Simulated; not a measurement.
Reactions of `CC=[C](N)[AlH2]`.

Program: an electronic-structure code. Geometries: PBE0-D4/def2-TZVP. ΔE: electronic, gas phase. CCSD(T)/CBS adds triple-zeta CCSD(T) − MP2 to the extrapolated MP2 energy (def2 sets, frozen cores). This one scheme is used for every species. Double bonds are as drawn, so ΔE can hold a change between cis and trans. Functionals use def2-TZVPP. B3LYP here is the variant with VWN-RPA as its local correlation; programs differ in this. One conformer a species, not always the lowest. Close contacts that the SMILES don't draw, and that count in the energies: F···Al 2.07 Å in `C[CH]([AlH2])[SiH2]F`.

| reaction | CCSD(T)/CBS(def2) (eV) |
| --- | --- |
| `C/C=[C](\N)[AlH2]` + H₂ → `C/C=C/N` + `[AlH3]` | -0.04 |
| `C/C=[C](\N)[AlH2]` + `C[SiH](N)O` → `CN[SiH](C)O` + `C=[C](N)[AlH2]` | ? |
| `C/C=[C](\N)[AlH2]` + `BN` → `B[NH][AlH2]` + `C/C=C/N` | -0.74 |
| `C/C=[C](\N)[AlH2]` + `BOCF` → `BO[CH2][AlH2]` + `C/C=C(\N)F` | ? |
| `C/C=[C](\N)[AlH2]` + `BBO` → `BB[O][AlH2]` + `C/C=C/N` | -1.32 |
| `C/C=[C](\N)[AlH2]` + silanol → `O[SiH2][AlH2]` + `C/C=C/N` | 0.22 |
| `C/C=[C](\N)[AlH2]` + `CC[SiH2]F` → `C[CH]([AlH2])[SiH2]F` + `C/C=C/N` | -0.07 |
| `C/C=[C](\N)[AlH2]` + CH₃SH → `C[S][AlH2]` + `C/C=C/N` | -1.08 |
| `C/C=[C](\N)[AlH2]` + CH₃OH → `C[O][AlH2]` + `C/C=C/N` | ? |
| `C/C=[C](\N)[AlH2]` + `C=NO` → `C=[N][AlH2]` + `C/C=C(\N)O` | -1.94 |

Task: Fill in the missing values. (Estimate.)

Result: Computed: `C/C=[C](\N)[AlH2]` + `C[SiH](N)O` → `CN[SiH](C)O` + `C=[C](N)[AlH2]`: +0.51 eV; `C/C=[C](\N)[AlH2]` + `BOCF` → `BO[CH2][AlH2]` + `C/C=C(\N)F`: +0.40 eV; `C/C=[C](\N)[AlH2]` + CH₃OH → `C[O][AlH2]` + `C/C=C/N`: -1.31 eV.

Largest T1 diagnostic: 0.015, for `C=[N][AlH2]`.

Wall-clock times of runs on species here (2 to 14 atoms): PBE0-D4/def2-TZVPP single point (25 runs), 0.05 to 4 s each on 2 to 4 threads; PBE0-D4/def2-TZVP vibrational analysis (24 runs), 0.15 s to 3.7 min each on 2 to 4 threads, plus one NVIDIA H100 GPU for one of the runs. They ran on various AMD EPYC, Arm Neoverse and Intel Xeon processors (where recorded). Some hosts and some GPUs were shared, and the program was a development build.
